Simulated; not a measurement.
Gas-phase electronic energies from the program, PBE0-D4/def2-TZVP geometries. CCSD(T)/CBS is the MP2 limit (def2-TZVPP, def2-QZVPP) plus CCSD(T) − MP2 in def2-TZVPP, frozen cores. Functionals use def2-TZVPP. B3LYP here is the variant with VWN-RPA as its local correlation; programs differ in this. For Br outer-core shells are correlated without core-valence functions, which leaves a few kJ/mol of doubt a bond. Scalar relativity is left out up to krypton. One conformer a species, not always the lowest. Close contacts that the SMILES don't draw, and that count in the energies: Br···Al 2.84 Å in `[NH2][AlH][CH2]Br`.

`[NH2][AlH][CH2]Br` + `C[SiH2]Cl` → `[NH2][AlH][CH2][SiH2]Cl` + `CBr`  (formal exchange of groups at the Al–C bond)

| level | ΔE (kcal/mol) | difference from CCSD(T)/CBS |
| --- | --- | --- |
| PBE-D4 | -2.9 | 0.2 |
| r2SCAN-D4 | -2.5 | 0.6 |
| PBE0-D4 | -3.2 | -0.1 |
| B3LYP-D4 | -3.3 | -0.2 |
| ωB97X-V | -3.3 | -0.2 |
| ωB97M-V | -3.0 | 0.1 |
| B2PLYP | -2.6 | 0.5 |
| PBE | -2.2 | 0.9 |
| r2SCAN | -2.3 | 0.8 |
| PBE0 | -2.5 | 0.6 |
| B3LYP | -2.1 | 1.0 |
| HF/def2-TZVPP | -2.3 | 0.8 |
| MP2/def2-TZVPP | -3.5 | -0.4 |
| SCS-MP2/def2-TZVPP | -3.2 | -0.1 |
| CCSD/def2-TZVPP | -3.1 | 0.0 |
| CCSD(T)/def2-TZVPP | -3.1 | 0.0 |
| HF/def2-QZVPP | -2.4 | 0.7 |
| MP2/def2-QZVPP | -3.5 | -0.4 |
| SCS-MP2/def2-QZVPP | -3.2 | -0.1 |
| HF/CBS(def2) | -2.4 | 0.7 |
| MP2/CBS(def2) | -3.5 | -0.4 |
| CCSD/CBS(def2) | -3.1 | 0.0 |
| CCSD(T)/CBS | -3.1 | 0 |

Largest T1 diagnostic among the species: 0.010.

In def2-TZVPP, CCSD(T) changes the Hartree–Fock value by −0.7 kcal/mol (the triples alone add −0.0 kcal/mol) and MP2 changes it by −1.1 kcal/mol. The D4 term adds −1.2 kcal/mol with B3LYP and −0.7 kcal/mol with PBE0; it sums over pairs of atoms, weighted by their polarisabilities, and B3LYP, whose exchange is more repulsive, gets the larger term.

CCSD(T)/CBS has its own doubt, a few kJ/mol and more with outer-core shells, so smaller differences from it don't rank the levels.

Wall-clock times of runs on species here (5 to 12 atoms): PBE-D4/def2-TZVPP single point (4 runs), 1.4 to 2.6 s each; r2SCAN-D4/def2-TZVPP single point (4 runs), 2.8 to 5 s each; B97M-V/def2-TZVPP single point (3 runs), 4.9 to 9.5 s each; wB97M-V/def2-TZVPP single point (4 runs), 6 to 12 s each; PBE0-D4/def2-TZVP relaxation (4 runs), 9 to 61 s each; PBE0-D4/def2-TZVP vibrational analysis (3 runs), 26 to 77 s each. They ran on 2 to 4 threads of Intel Xeon Platinum 8488C (where recorded). Some hosts were shared with other jobs. The program was a development build.
